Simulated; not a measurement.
Species: the dubnium ion Db+. Configuration: [Rn] 5f14 6d2 7s2.

Method: scalar-relativistic Kohn-Sham, LDA (Slater exchange, Perdew-Wang correlation), spin-polarised, spherical densities, finite nucleus; open shells are filled with parallel spins first (spin-orbit coupling, left out, can overturn this in heavy ions); Fermi nuclear charge, rms radius 5.96 fm (estimated from 0.836 A^(1/3) + 0.57 fm); computed with a radial shooting solver on a logarithmic mesh with Libxc functionals.

Energy parts (Ry):
total: -78858.6729
kinetic: 99211.8319
electron-nucleus: -205533.9734
Hartree: 28632.7390
exchange-correlation: -1169.2705

Orbitals (lengths in bohr, moments of r in powers of bohr; <r^-3> diverges for s and p1/2):
| orbital | occ. | eigenvalue (Ry) | <r^-3> |
|---|---|---|---|
| 1s up | 1 | -11871.64 | - |
| 1s down | 1 | -11871.64 | - |
| 2s up | 1 | -2343.578 | - |
| 2s down | 1 | -2343.575 | - |
| 2p up | 3 | -1837.961 | 85290 |
| 2p down | 3 | -1837.959 | 85290 |
| 3s up | 1 | -616.4430 | - |
| 3s down | 1 | -616.4420 | - |
| 3p up | 3 | -480.0614 | 21820 |
| 3p down | 3 | -480.0605 | 21820 |
| 3d up | 5 | -385.3144 | 2102 |
| 3d down | 5 | -385.3127 | 2102 |
| 4s up | 1 | -169.4284 | - |
| 4s down | 1 | -169.4263 | - |
| 4p up | 3 | -125.1457 | 6143 |
| 4p down | 3 | -125.1436 | 6143 |
| 4d up | 5 | -89.06163 | 552.4 |
| 4d down | 5 | -89.05923 | 552.4 |
| 4f up | 7 | -53.74661 | 128.8 |
| 4f down | 7 | -53.74442 | 128.8 |
| 5s up | 1 | -41.14123 | - |
| 5s down | 1 | -41.13668 | - |
| 5p up | 3 | -26.65736 | 1666 |
| 5p down | 3 | -26.65318 | 1666 |
| 5d up | 5 | -13.96274 | 127.9 |
| 5d down | 5 | -13.95789 | 127.9 |
| 5f up | 7 | -2.38827 | 18.03 |
| 5f down | 7 | -2.37218 | 18.14 |
| 6s up | 1 | -6.84220 | - |
| 6s down | 1 | -6.81313 | - |
| 6p up | 3 | -3.39571 | 267.2 |
| 6p down | 3 | -3.34101 | 271.0 |
| 6d up | 2 | -0.83536 | 8.870 |
| 6d down | 0 | -0.76108 | 8.800 |
| 7s up | 1 | -1.03043 | - |
| 7s down | 1 | -0.96508 | - |

The highest occupied level is 6d up at -11.366 eV. Spin moment in Bohr magnetons: 2. The electron density at the nucleus is 2.126e+07 e/bohr^3 (large components only).

Timing: the calculation behind this took 0.38 s of wall time on one thread (processor not recorded).
